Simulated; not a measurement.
PBE exchange is replaced step by step with exact exchange (0 % is PBE, 25 % PBE0; no dispersion term), basis def2-TZVP. System: BC4. Charge 0, multiplicity 2. Geometry: r2SCAN-D4/def2-SVP, each spin state at its own.

Geometry of the doublet:

```xyz
5

B    -0.5726    2.4931   -0.6978
C     0.5619   -2.4475    0.6851
C    -0.2745    1.1958   -0.3347
C     0.2831   -1.2328    0.3450
C     0.0021   -0.0086    0.0024
```

At PBE with 15 % exact exchange/def2-TZVP, PBE0-D4/def2-TZVP, PBE with 35 % exact exchange/def2-TZVP, PBE with 50 % exact exchange/def2-TZVP the charge 0 doublet is spin-contaminated (final ⟨S²⟩ up to 1.02, 0.75 for a pure state). At PBE0-D4/def2-TZVP, PBE with 35 % exact exchange/def2-TZVP, PBE with 50 % exact exchange/def2-TZVP the charge 0 quartet is spin-contaminated (final ⟨S²⟩ up to 4.04, 3.75 for a pure state). The structure comes from a short search, and lower isomers may exist.

HOMO and LUMO are taken over both spins.

```
exact exchange (%)  HOMO (eV)  LUMO (eV)  gap (eV)   ⟨S²⟩  quartet − doublet (kJ/mol)
                 0      -6.90      -5.35      1.55  0.805                       197.2
                 5      -7.22      -5.13      2.09  0.812                       196.5
                10      -7.53      -4.91      2.62  0.822                       197.8
                15      -7.80      -4.70      3.10  0.833                       193.4
                25      -8.17      -4.27      3.90  0.864                       184.2
                35      -8.55      -3.83      4.72  0.912                       174.5
                50      -9.15      -3.19      5.96  1.022                       159.0
```

The spin gap doesn't follow a straight line here, which points to a change of state along the sweep.

Run times: 14 timed runs behind this (inputs of 5 atoms) took 1.6 to 8 s of wall time each (median 4.8 s), on 4 threads of Intel Xeon Platinum 8259CL. Launch command: `dft run in.yaml --threads 4 --pin off --events-out ev --progress --plain --max-ram 3916MiB`. The hosts were shared, and the program was a development build.
